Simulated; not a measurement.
Species: Mt I. Configuration: [Rn] 5f14 6d7 7s2 (a chosen configuration; the ground configuration is not known). Method: Dirac Kohn-Sham, XLYP, spin-unpolarised, spherical densities, finite nucleus; open shells fill j = l - 1/2 first; Fermi nuclear charge, rms radius 6.02 fm (estimated from 0.836 A^(1/3) + 0.57 fm); computed with a radial shooting solver on a logarithmic mesh with Libxc functionals. Some entries of the table are withheld. Estimate them.

| orbital | occ. | eigenvalue (eV) | r(max) (bohr) | <1/r> (bohr^-1) |
|---|---|---|---|---|
| 1s1/2 | 2 | -177803.2 | 0.005677 | 173.6 |
| 2s1/2 | 2 | -35640.79 | 0.03651 | (1) |
| 2p1/2 | 2 | -34688.01 | 0.02424 | 46.53 |
| 2p3/2 | 4 | -25389.26 | 0.03572 | 27.83 |
| 3s1/2 | 2 | -9467.432 | (2) | 16.26 |
| 3p1/2 | 2 | -9003.171 | 0.09545 | (3) |
| 3p3/2 | 4 | -6769.535 | 0.1178 | (4) |
| 3d3/2 | 4 | -6038.732 | 0.08922 | 11.20 |
| 3d5/2 | 6 | -5643.840 | 0.09475 | 10.41 |
| 4s1/2 | 2 | -2654.402 | 0.2318 | 6.933 |
| 4p1/2 | 2 | -2429.110 | 0.2262 | 6.853 |
| 4p3/2 | 4 | -1800.061 | 0.2673 | 5.158 |
| 4d3/2 | 4 | -1447.776 | 0.2533 | 4.989 |
| 4d5/2 | 6 | -1343.226 | 0.2641 | 4.710 |
| 4f5/2 | 6 | -880.0346 | 0.2168 | (5) |
| 4f7/2 | 8 | -849.6411 | 0.2214 | (6) |
| 5s1/2 | 2 | -663.3604 | 0.4640 | 3.192 |
| 5p1/2 | 2 | -564.3718 | 0.4692 | 3.088 |
| 5p3/2 | 4 | -388.5475 | 0.5476 | 2.430 |
| 5d3/2 | 4 | -244.0382 | 0.5689 | 2.221 |
| 5d5/2 | 6 | -218.7699 | 0.5917 | 2.106 |
| 6s1/2 | 2 | (7) | 0.9349 | 1.386 |
| 6p1/2 | 2 | -76.5927 | (8) | 1.270 |
| 5f5/2 | 6 | -51.2634 | 0.6492 | 1.700 |
| 5f7/2 | 8 | -46.3510 | 0.6626 | 1.654 |
| 6p3/2 | 4 | -43.2136 | (9) | 0.9830 |
| 7s1/2 | 2 | -7.8996 | 2.287 | 0.4693 |
| 6d3/2 | 4 | -6.9312 | 1.488 | 0.6865 |
| 6d5/2 | 3 | -4.7613 | 1.591 | 0.6236 |

Answer. 
(1) 2s1/2 <1/r> (bohr^-1): 46.06
(2) 3s1/2 r(max) (bohr): 0.1047
(3) 3p1/2 <1/r> (bohr^-1): 16.28
(4) 3p3/2 <1/r> (bohr^-1): 11.30
(5) 4f5/2 <1/r> (bohr^-1): 4.492
(6) 4f7/2 <1/r> (bohr^-1): 4.388
(7) 6s1/2 eigenvalue (eV): -110.4283
(8) 6p1/2 r(max) (bohr): 0.9884
(9) 6p3/2 r(max) (bohr): 1.190

The run behind this took 0.32 s of wall time on one thread (processor not recorded).
